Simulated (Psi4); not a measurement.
The Psi4 input:
```
memory 2 GB

molecule mol {
-1 1
O     0.000000    0.311463    1.009260
C     0.000000    0.311463   -0.210855
H     0.000000   -0.622927   -0.798405
}

set {
  basis sto-3g
  reference rhf
  freeze_core true
}

energy('ccsd(t)')
print_variables()
```

Q: What does this run give for the coupled-cluster correlation energy (without the perturbative part), total energy, nuclear repulsion energy?

A: 
coupled-cluster correlation energy (without the perturbative part): -0.1099 Eh
total energy: -111.6116 Eh
nuclear repulsion energy: 25.7751 Eh

A gas-phase anion may not be bound at this level; its values then depend on the basis.
